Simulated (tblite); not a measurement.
Problem. What does the GFN2-xTB structure of `n1c(n(cn1)C=C)F` look like in three dimensions?

Solution. 
```xyz
12
C4H4FN3 angstrom
C     -2.0311   -0.1687   -0.2358
C     -0.9644    0.5911   -0.0571
N      0.3403    0.1100    0.0438
C      0.8446   -1.1652   -0.0109
N      2.1306   -1.1581    0.1296
N      2.5388    0.1172    0.2837
C      1.4797    0.8503    0.2314
F      1.4153    2.1609    0.3368
H     -3.0062    0.2760   -0.3035
H     -1.9752   -1.2396   -0.3194
H     -1.0217    1.6679    0.0268
H      0.2506   -2.0424   -0.1515
```

Orientation and origin are arbitrary. Atoms count from 1 in this order. N5 (pyridine-type nitrogen) is bent (angle 108.6°). The C–N distances run from 1.289 Å (N6–C7, aromatic) to 1.394 Å (C2–N3, drawn single), a spread of 0.105 Å. N3 (pyrrole-type nitrogen) is planar (angles 131.4°, 126.9° and 101.6°, sum 360.0°, 0.00 Å off the plane of its three neighbours). The 8 heavy atoms lie in one plane (0.001 Å rms).

Bonds between heavy atoms (Å): C1=C2 1.322, C2–N3 1.394, N3–C4 1.372, C4–N5 1.294, N5–N6 1.348, N6–C7 1.289, C7–F8 1.316, N3–C7 1.372.

Structure optimised with GFN2-xTB, isolated species.

Point group: Cs (every atom within 0.08 Å of its image). Its GFN2-xTB frequencies are all real (lowest 71 cm⁻¹). One conformer, not necessarily the lowest (C1–C2–N3–C4 0°). 2 starts were optimised and ended at 0.00 and 0.21 kcal/mol (GFN2-xTB); the lowest of these is shown.

These are computed values.

Wall time of the runs with 12 atoms in the input: GFN2-xTB geometry optimisation, 0.09 s; GFN2-xTB harmonic vibrations run, 0.31 s. They ran on one thread of AMD EPYC 7R43. This isn't a like-for-like benchmark. The hosts were shared with other jobs.
